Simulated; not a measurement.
Coulomb parameter of the 5f shell of the nobelium ion No3+ in the model configuration [Rn] 5f12 7s1, as a second difference U = [E(n + 0.5) + E(n - 0.5) - 2 E(n)] / (0.5)^2 with all orbitals relaxed. "Bare": the charge of the atom changes with n. "Screened": the 7s shell takes up the change at fixed total charge, which measures U(5f,5f) + U(7s,7s) - 2 U(5f,7s). Method: scalar-relativistic Kohn-Sham, r2SCAN, spin-unpolarised, spherical densities, finite nucleus; meta-GGA in the generalised Kohn-Sham scheme; Fermi nuclear charge, rms radius 5.9 fm (estimated from 0.836 A^(1/3) + 0.57 fm); computed with a radial shooting solver on a logarithmic mesh with Libxc functionals.

[
 {"case": "start", "configuration": "[Rn] 5f12 7s1", "E - E(n) (eV)": "0.000"},
 {"case": "bare +0.5", "configuration": "[Rn] 5f12.5 7s1", "E - E(n) (eV)": "-20.042"},
 {"case": "bare -0.5", "configuration": "[Rn] 5f11.5 7s1", "E - E(n) (eV)": "24.342"},
 {"case": "screened +0.5", "configuration": "[Rn] 5f12.5 7s0.5", "E - E(n) (eV)": "-8.118"},
 {"case": "screened -0.5", "configuration": "[Rn] 5f11.5 7s1.5", "E - E(n) (eV)": "9.352"}
]

U(bare) = 17.200 eV, U(screened by 7s) = 4.933 eV, against the Slater integral F0(5f,5f) = 25.342 eV with frozen orbitals.

Run times: 5 timed runs behind this took 0.16 to 0.17 s of wall time each (median 0.16 s), on one thread (processor not recorded).
